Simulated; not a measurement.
# Nudged elastic band run: AlH8N3O

Input file:

```yaml
crystal:
  periodic: [false, false, false]
  atoms:
    - { symbol: Al, position_ang: [-0.106543, -0.133514, -0.228882] }
    - { symbol: "N", position_ang: [1.483777, 0.817783, 0.015001] }
    - { symbol: "N", position_ang: [0.024133, -1.802354, 0.42813] }
    - { symbol: "N", position_ang: [-1.280903, 0.28385, -1.513386] }
    - { symbol: H, position_ang: [0.295355, 1.317217, 1.21268] }
    - { symbol: O, position_ang: [-0.679745, 1.039832, 1.297419] }
    - { symbol: H, position_ang: [2.321956, 0.33778, 0.333445] }
    - { symbol: H, position_ang: [1.772596, 1.493899, -0.687687] }
    - { symbol: H, position_ang: [0.901065, -2.286407, 0.582876] }
    - { symbol: H, position_ang: [-0.723388, -2.483933, 0.363017] }
    - { symbol: H, position_ang: [-1.364277, -0.194877, -2.401654] }
    - { symbol: H, position_ang: [-1.883378, 1.09776, -1.503615] }
    - { symbol: H, position_ang: [-0.760545, 0.512861, 2.102757] }
basis:
  gaussian: { orbitals: def2-SVP }
hamiltonian:
  xc: pbe0
  dispersion: d4
neb:
  order_check: false
  images: 5
  f_tol: 0.05
  max_iterations: 60
  final_atoms:
    - { symbol: Al, position_ang: [-0.3415479, -0.09501695, 0.16988891] }
    - { symbol: "N", position_ang: [1.43128038, 0.89703927, 0.05322306] }
    - { symbol: "N", position_ang: [0.17418773, -1.8279353, 0.26085746] }
    - { symbol: "N", position_ang: [-1.11725394, 0.38508517, -1.39662127] }
    - { symbol: H, position_ang: [1.50174485, 1.57781194, 0.80949467] }
    - { symbol: O, position_ang: [-0.8028687, 0.79041442, 1.602176] }
    - { symbol: H, position_ang: [2.23689999, 0.27385774, 0.07289131] }
    - { symbol: H, position_ang: [1.4104948, 1.38577082, -0.84204804] }
    - { symbol: H, position_ang: [0.52329099, -2.25404434, 1.11315695] }
    - { symbol: H, position_ang: [-0.28581932, -2.54831719, -0.28560011] }
    - { symbol: H, position_ang: [-1.25906613, -0.25925696, -2.16703213] }
    - { symbol: H, position_ang: [-1.84390573, 1.09210959, -1.4348268] }
    - { symbol: H, position_ang: [-1.62733403, 0.5823788, 2.04454098] }
  initial_path:
    images:
      - { positions_ang: [[-0.106543, -0.133514, -0.228882], [1.483777, 0.817783, 0.015001], [0.024133, -1.802354, 0.42813], [-1.280903, 0.28385, -1.513386], [0.295355, 1.317217, 1.21268], [-0.679745, 1.039832, 1.297419], [2.321956, 0.33778, 0.333445], [1.772596, 1.493899, -0.687687], [0.901065, -2.286407, 0.582876], [-0.723388, -2.483933, 0.363017], [-1.364277, -0.194877, -2.401654], [-1.883378, 1.09776, -1.503615], [-0.760545, 0.512861, 2.102757]] }
      - { positions_ang: [[-0.18342264, -0.20100791, -0.23183046], [1.49615519, 0.84214393, 0.00600317], [-0.01103051, -1.86643505, 0.40285382], [-1.29804464, 0.27678365, -1.53418488], [0.37700234, 1.26509212, 1.0956215], [-0.65723669, 1.04824411, 1.33519979], [2.33659091, 0.43008527, 0.37752346], [1.75076105, 1.56290911, -0.65308358], [0.74705417, -2.2840088, 0.77777806], [-0.59837125, -2.59619548, 0.18755992], [-1.44310952, -0.19219366, -2.41343781], [-1.83423676, 1.1278138, -1.51847455], [-0.68200866, 0.58666589, 2.16857257]] }
      - { positions_ang: [[-0.26030227, -0.26850182, -0.23477892], [1.50853338, 0.86650487, -0.00299467], [-0.04619402, -1.93051609, 0.37757763], [-1.31518628, 0.2697173, -1.55498376], [0.45864968, 1.21296725, 0.978563], [-0.63472839, 1.05665623, 1.37298058], [2.35122582, 0.52239055, 0.42160192], [1.72892609, 1.63191922, -0.61848016], [0.59304334, -2.2816106, 0.97268012], [-0.47335449, -2.70845796, 0.01210285], [-1.52194204, -0.18951033, -2.42522162], [-1.78509552, 1.1578676, -1.5333341], [-0.60347232, 0.66047079, 2.23438813]] }
      - { positions_ang: [[-0.33718191, -0.33599573, -0.23772738], [1.52091158, 0.8908658, -0.0119925], [-0.08135753, -1.99459714, 0.35230145], [-1.33232792, 0.26265094, -1.57578265], [0.54029703, 1.16084237, 0.8615045], [-0.61222008, 1.06506834, 1.41076137], [2.36586073, 0.61469582, 0.46568037], [1.70709114, 1.70092934, -0.58387673], [0.43903251, -2.2792124, 1.16758217], [-0.34833774, -2.82072044, -0.16335423], [-1.60077456, -0.18682699, -2.43700543], [-1.73595428, 1.18792141, -1.54819365], [-0.52493598, 0.73427568, 2.3002037]] }
      - { positions_ang: [[-0.33863724, -0.25566947, -0.10185528], [1.49103451, 0.89292362, 0.00974602], [0.00382422, -1.93904319, 0.32182012], [-1.26063659, 0.30346235, -1.51606219], [0.86077963, 1.29983223, 0.84416789], [-0.67576962, 0.97351704, 1.47456625], [2.32287382, 0.50108313, 0.33475069], [1.6082257, 1.5958765, -0.66993383], [0.46711867, -2.27082305, 1.14944043], [-0.32749826, -2.72991936, -0.20410286], [-1.48687175, -0.21097032, -2.34701433], [-1.7719381, 1.15598413, -1.5104047], [-0.89240199, 0.68364339, 2.21498279]] }
      - { positions_ang: [[-0.34009257, -0.17534321, 0.03401681], [1.46115745, 0.89498145, 0.03148454], [0.08900598, -1.88348924, 0.29133879], [-1.18894527, 0.34427376, -1.45634173], [1.18126224, 1.43882208, 0.82683128], [-0.73931916, 0.88196573, 1.53837113], [2.2798869, 0.38747043, 0.203821], [1.50936025, 1.49082366, -0.75599094], [0.49520483, -2.26243369, 1.13129869], [-0.30665879, -2.63911827, -0.24485148], [-1.37296894, -0.23511364, -2.25702323], [-1.80792192, 1.12404686, -1.47261575], [-1.25986801, 0.63301109, 2.12976189]] }
      - { positions_ang: [[-0.3415479, -0.09501695, 0.16988891], [1.43128038, 0.89703927, 0.05322306], [0.17418773, -1.8279353, 0.26085746], [-1.11725394, 0.38508517, -1.39662127], [1.50174485, 1.57781194, 0.80949467], [-0.8028687, 0.79041442, 1.602176], [2.23689999, 0.27385774, 0.07289131], [1.4104948, 1.38577082, -0.84204804], [0.52329099, -2.25404434, 1.11315695], [-0.28581932, -2.54831719, -0.28560011], [-1.25906613, -0.25925696, -2.16703213], [-1.84390573, 1.09210959, -1.4348268], [-1.62733403, 0.5823788, 2.04454098]] }
```

Command:

```bash
$ dft run input.yaml --threads 2 --pin off --max-ram 3072MiB --backend cpu --events-out ev --progress --plain --runs-dir out
```

Output, in part (warnings, iteration lines, the closing report on the highest movable image, with atoms numbered from 0):

```
NEB end point (image 0): max|allowed force component| = 2.361e-2 eV/Å (the criterion of neb.relax_end_points is 1.000e-2)
NEB end point (image 6): max|allowed force component| = 1.042e-2 eV/Å (the criterion of neb.relax_end_points is 1.000e-2)
NEB iter   1: max|band force component| = 1.302e1 eV/Å  barrier→ = 0.9278 eV  barrier← = 1.7578 eV  Δτ_max = 0.2000 Å  (180 SCF iters)
NEB iter   2: max|band force component| = 1.899e0 eV/Å  barrier→ = 0.2576 eV  barrier← = 1.0876 eV  Δτ_max = 0.2000 Å  (139 SCF iters)
NEB iter   3: max|band force component| = 2.187e0 eV/Å  barrier→ = 0.1328 eV  barrier← = 0.9628 eV  Δτ_max = 0.0991 Å  (135 SCF iters)
NEB iter   4: max|band force component| = 1.133e0 eV/Å  barrier→ = 0.1072 eV  barrier← = 0.9371 eV  Δτ_max = 0.1001 Å  (137 SCF iters)
NEB iter   5: max|band force component| = 9.802e-1 eV/Å  barrier→ = 0.0774 eV  barrier← = 0.9073 eV  Δτ_max = 0.0998 Å  (135 SCF iters)
NEB iter   6: max|band force component| = 6.991e-1 eV/Å  barrier→ = 0.0284 eV  barrier← = 0.8584 eV  Δτ_max = 0.1001 Å  (135 SCF iters)
NEB iter   7: max|band force component| = 1.008e0 eV/Å  barrier→ = 0.0274 eV  barrier← = 0.8573 eV  Δτ_max = 0.0500 Å  (138 SCF iters)
NEB iter   8: max|band force component| = 5.922e-1 eV/Å  barrier→ = 0.0257 eV  barrier← = 0.8556 eV  Δτ_max = 0.1011 Å  (136 SCF iters)
NEB iter   9: max|band force component| = 3.514e-1 eV/Å  barrier→ = 0.0203 eV  barrier← = 0.8503 eV  CI = image 1  Δτ_max = 0.1973 Å  (137 SCF iters)
NEB iter  10: max|band force component| = 3.631e-1 eV/Å  barrier→ = 0.0368 eV  barrier← = 0.8667 eV  CI = image 1  Δτ_max = 0.1000 Å  (139 SCF iters)
NEB iter  11: max|band force component| = 3.168e-1 eV/Å  barrier→ = 0.0362 eV  barrier← = 0.8662 eV  CI = image 1  Δτ_max = 0.0997 Å  (138 SCF iters)
NEB iter  12: max|band force component| = 2.556e-1 eV/Å  barrier→ = 0.0316 eV  barrier← = 0.8615 eV  CI = image 1  Δτ_max = 0.0991 Å  (137 SCF iters)
NEB iter  13: max|band force component| = 1.488e-1 eV/Å  barrier→ = 0.0267 eV  barrier← = 0.8566 eV  CI = image 1  Δτ_max = 0.0997 Å  (140 SCF iters)
NEB iter  14: max|band force component| = 1.083e-1 eV/Å  barrier→ = 0.0263 eV  barrier← = 0.8562 eV  CI = image 1  Δτ_max = 0.0502 Å  (141 SCF iters)
NEB iter  15: max|band force component| = 1.126e-1 eV/Å  barrier→ = 0.0253 eV  barrier← = 0.8552 eV  CI = image 1  Δτ_max = 0.0251 Å  (140 SCF iters)
NEB iter  16: max|band force component| = 5.643e-2 eV/Å  barrier→ = 0.0247 eV  barrier← = 0.8546 eV  CI = image 1  Δτ_max = 0.0109 Å  (136 SCF iters)
NEB iter  17: max|band force component| = 1.585e-2 eV/Å  barrier→ = 0.0244 eV  barrier← = 0.8543 eV  CI = image 1  Δτ_max = 0.0000 Å  (246 SCF iters)
Total energy: -13230.47226380 eV, -486.2108877583 hartree
Atom 0 at    -0.180625    -0.155225    -0.179627 Å, force    -0.002824     0.002782     0.000462 eV/Å
Atom 1 at     1.442672     0.828025     0.087617 Å, force     0.004076     0.001804    -0.000094 eV/Å
Atom 2 at     0.031675    -1.852816     0.353522 Å, force    -0.011374     0.001003    -0.001481 eV/Å
Atom 3 at    -1.292843     0.280701    -1.507429 Å, force    -0.001838     0.012167     0.008129 eV/Å
Atom 4 at     0.452464     1.258055     1.050144 Å, force     0.004538    -0.003284    -0.004618 eV/Å
Atom 5 at    -0.633460     1.066166     1.261693 Å, force    -0.001451     0.000623     0.000644 eV/Å
Atom 6 at     2.277013     0.358630     0.432393 Å, force     0.000541     0.000514    -0.000582 eV/Å
Atom 7 at     1.736140     1.501956    -0.616356 Å, force    -0.000120    -0.000577    -0.000380 eV/Å
Atom 8 at     0.914696    -2.299646     0.567966 Å, force     0.006573     0.001263     0.000862 eV/Å
Atom 9 at    -0.696893    -2.554718     0.299064 Å, force     0.001572    -0.004632     0.001356 eV/Å
Atom 10 at    -1.368008    -0.199711    -2.394900 Å, force     0.004131    -0.003990     0.000542 eV/Å
Atom 11 at    -1.914063     1.080353    -1.491490 Å, force    -0.001221    -0.004411    -0.005114 eV/Å
Atom 12 at    -0.768665     0.688127     2.137503 Å, force    -0.002603    -0.003262     0.000274 eV/Å
Dipole moment:     0.272373    -0.028444     0.204517 e Å
```

The forces met the threshold. A vibrational analysis at the climbing image gives one clearly imaginary mode, 570i cm⁻¹: a first-order saddle point. The orbitals stay closed-shell, which can raise the energy where a bond breaks towards radicals; this wasn't checked here.

Final band (atoms are numbered from 1 in the order of the input):

| image | path coordinate (Å) | energy (eV) | H5–O6 (Å) | N2–H5 (Å) |
| --- | --- | --- | --- | --- |
| 0 | 0.00 | 0.000 | 1.02 | 1.76 |
| 1 | 0.38 | 0.024 | 1.12 | 1.45 |
| 2 | 0.85 | -0.447 | 1.62 | 1.08 |
| 3 | 1.31 | -0.672 | 1.98 | 1.03 |
| 4 | 1.78 | -0.765 | 2.18 | 1.02 |
| 5 | 2.25 | -0.816 | 2.39 | 1.02 |
| 6 | 2.71 | -0.830 | 2.56 | 1.02 |

The run took 4.7 min on 2 threads of Arm Neoverse V1 (shared host), peak memory 0.26 GiB.
